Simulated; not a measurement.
The californium ion Cf24+, 74 electrons, occupied as [Xe] 4f14 5d6.

Calculated with a radial shooting solver on a logarithmic mesh with Libxc functionals: scalar-relativistic Kohn-Sham, PBE, spin-polarised, spherical densities, finite nucleus; open shells are filled with parallel spins first (spin-orbit coupling, left out, can overturn this in heavy ions); Fermi nuclear charge, rms radius 5.84 fm (estimated from 0.836 A^(1/3) + 0.57 fm).

Energy parts (eV):
total: -889839.13
kinetic: 1076795.40
electron-nucleus: -2235258.23
Hartree: 282390.17
exchange-correlation: -13766.47

Orbitals (lengths in bohr, moments of r in powers of bohr; r(max) is where P^2 peaks; r(90%) holds 90 % of the orbital's charge):
1s up: occ. 1; eigenvalue (eV) -136087.5; r(90%) 0.0231; <r^4> 1.389e-07; <r> 0.01240; r(max) 0.007212
1s down: occ. 1; eigenvalue (eV) -136087.5; r(90%) 0.0231; <r^4> 1.389e-07; <r> 0.01240; r(max) 0.007212
2s up: occ. 1; eigenvalue (eV) -26569.31; r(90%) 0.0815; <r^4> 0.00001840; <r> 0.05199; r(max) 0.04370
2s down: occ. 1; eigenvalue (eV) -26568.04; r(90%) 0.0815; <r^4> 0.00001840; <r> 0.05199; r(max) 0.04370
2p up: occ. 3; eigenvalue (eV) -21669.54; r(90%) 0.0809; <r^4> 0.00001794; <r> 0.04935; r(max) 0.03806
2p down: occ. 3; eigenvalue (eV) -21668.43; r(90%) 0.0809; <r^4> 0.00001794; <r> 0.04935; r(max) 0.03806
3s up: occ. 1; eigenvalue (eV) -7284.195; r(90%) 0.197; <r^4> 0.0006458; <r> 0.1343; r(max) 0.1242
3s down: occ. 1; eigenvalue (eV) -7283.634; r(90%) 0.197; <r^4> 0.0006457; <r> 0.1343; r(max) 0.1242
3p up: occ. 3; eigenvalue (eV) -5943.086; r(90%) 0.210; <r^4> 0.0008099; <r> 0.1400; r(max) 0.1286
3p down: occ. 3; eigenvalue (eV) -5942.479; r(90%) 0.209; <r^4> 0.0008097; <r> 0.1400; r(max) 0.1286
3d up: occ. 5; eigenvalue (eV) -4890.234; r(90%) 0.197; <r^4> 0.0006303; <r> 0.1277; r(max) 0.1054
3d down: occ. 5; eigenvalue (eV) -4889.257; r(90%) 0.197; <r^4> 0.0006303; <r> 0.1277; r(max) 0.1054
4s up: occ. 1; eigenvalue (eV) -2348.663; r(90%) 0.411; <r^4> 0.01248; <r> 0.2881; r(max) 0.2752
4s down: occ. 1; eigenvalue (eV) -2347.517; r(90%) 0.411; <r^4> 0.01247; <r> 0.2881; r(max) 0.2753
4p up: occ. 3; eigenvalue (eV) -1909.556; r(90%) 0.450; <r^4> 0.01779; <r> 0.3126; r(max) 0.2970
4p down: occ. 3; eigenvalue (eV) -1908.504; r(90%) 0.450; <r^4> 0.01776; <r> 0.3125; r(max) 0.2971
4d up: occ. 5; eigenvalue (eV) -1507.435; r(90%) 0.475; <r^4> 0.02164; <r> 0.3224; r(max) 0.2991
4d down: occ. 5; eigenvalue (eV) -1506.175; r(90%) 0.475; <r^4> 0.02156; <r> 0.3223; r(max) 0.2992
4f up: occ. 7; eigenvalue (eV) -1097.438; r(90%) 0.477; <r^4> 0.02164; <r> 0.3115; r(max) 0.2558
4f down: occ. 7; eigenvalue (eV) -1096.113; r(90%) 0.476; <r^4> 0.02147; <r> 0.3111; r(max) 0.2558
5s up: occ. 1; eigenvalue (eV) -957.0664; r(90%) 0.799; <r^4> 0.1802; <r> 0.5710; r(max) 0.5555
5s down: occ. 1; eigenvalue (eV) -951.6396; r(90%) 0.797; <r^4> 0.1790; <r> 0.5697; r(max) 0.5541
5p up: occ. 3; eigenvalue (eV) -807.7112; r(90%) 0.885; <r^4> 0.2708; <r> 0.6308; r(max) 0.6134
5p down: occ. 3; eigenvalue (eV) -801.5010; r(90%) 0.885; <r^4> 0.2704; <r> 0.6300; r(max) 0.6121
5d up: occ. 5; eigenvalue (eV) -658.0815; r(90%) 0.979; <r^4> 0.4013; <r> 0.6909; r(max) 0.6670
5d down: occ. 1; eigenvalue (eV) -651.6850; r(90%) 0.981; <r^4> 0.4036; <r> 0.6912; r(max) 0.6660
6s up: occ. 0; eigenvalue (eV) -510.3576; r(90%) 1.38; <r^4> 1.642; <r> 1.002; r(max) 1.013
6s down: occ. 0; eigenvalue (eV) -506.6915; r(90%) 1.38; <r^4> 1.663; <r> 1.006; r(max) 1.016
6p up: occ. 0; eigenvalue (eV) -448.0928; r(90%) 1.52; <r^4> 2.393; <r> 1.100; r(max) 1.119
6p down: occ. 0; eigenvalue (eV) -445.0215; r(90%) 1.52; <r^4> 2.421; <r> 1.103; r(max) 1.122

The highest occupied level is 5d down at -651.69 eV. The density falls to 0.001 e/bohr^3 at r = 1.61 bohr. For comparison, the ionisation energy in NIST's Atomic Spectra Database is 662 eV (theoretical). In exact Kohn-Sham theory the highest level is minus the ionisation energy, but local and semilocal functionals leave it too shallow, through self-interaction and a potential that decays too fast; potentials with the right tail come closer.

The calculation behind this took 0.3 s on one thread (processor not recorded).
